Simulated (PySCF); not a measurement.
**Electronic structure of Po²⁺ (polonium, charge +2) at the PBE level**

Configuration: [Xe] 4f14 5d10 6s1 6p2 7s1, high-spin 5P determinant (an excited configuration). Calculation: PySCF 2.14, in aug-cc-pwCVDZ-PP with ECP60MDF (6s5p4d1f, 48 functions); scalar relativity through the core potential.

| Quantity | Value |
| --- | --- |
| Total energy | -236.0099 hartree |
| One-electron energy | -392.2333 hartree |
| Hartree (Coulomb) energy | 173.8272 hartree |
| Exchange-correlation energy | -17.6038 hartree |
| ⟨S²⟩ | 6.0012 |
| ⟨L²⟩ | 4.127 |
| Sum of ⟨r⟩ | 29.89 bohr |
| Sum of ⟨r²⟩ | 58.76 bohr² |
| Traceless quadrupole moment −½Σ⟨3z² − r²⟩ along its main axis | -5.79 e·bohr² |

```json
{"shell": "5s α", "electrons": "1", "mean orbital energy (hartree)": "-7.17258", "spread (hartree)": "0", "rms radius, mean of both spins (bohr)": "0.868"}
{"shell": "5s β", "electrons": "1", "mean orbital energy (hartree)": "-7.15679", "spread (hartree)": "0", "rms radius, mean of both spins (bohr)": "0.868"}
{"shell": "5p α", "electrons": "3", "mean orbital energy (hartree)": "-4.80663", "spread (hartree)": "0.01791", "rms radius, mean of both spins (bohr)": "0.984"}
{"shell": "5p β", "electrons": "3", "mean orbital energy (hartree)": "-4.79167", "spread (hartree)": "0.02345", "rms radius, mean of both spins (bohr)": "0.984"}
{"shell": "5d α", "electrons": "5", "mean orbital energy (hartree)": "-2.07843", "spread (hartree)": "0.01635", "rms radius, mean of both spins (bohr)": "1.25"}
{"shell": "5d β", "electrons": "5", "mean orbital energy (hartree)": "-2.04851", "spread (hartree)": "0.02481", "rms radius, mean of both spins (bohr)": "1.25"}
{"shell": "6s α", "electrons": "1", "mean orbital energy (hartree)": "-1.42077", "spread (hartree)": "0", "rms radius, mean of both spins (bohr)": "2.05"}
{"shell": "6p α", "electrons": "2", "mean orbital energy (hartree)": "-0.92979", "spread (hartree)": "0", "rms radius, mean of both spins (bohr)": "2.51"}
{"shell": "7s α", "electrons": "1", "mean orbital energy (hartree)": "-0.47094", "spread (hartree)": "0", "rms radius, mean of both spins (bohr)": "4.36"}
```

⟨L²⟩ = 4.13 against 2 for a pure P term, so this real determinant mixes terms. Energies and moments cover only the electrons outside the core potential. Spin-orbit coupling is strong in this species (close to jj coupling), so the high-spin LS determinant is a model state, not a physical level. The outer electron is Rydberg-like, and this basis confines it to a smaller radius and binds it less than a complete one would. The s, p, d and f populations moved away from the nominal configuration during the SCF.
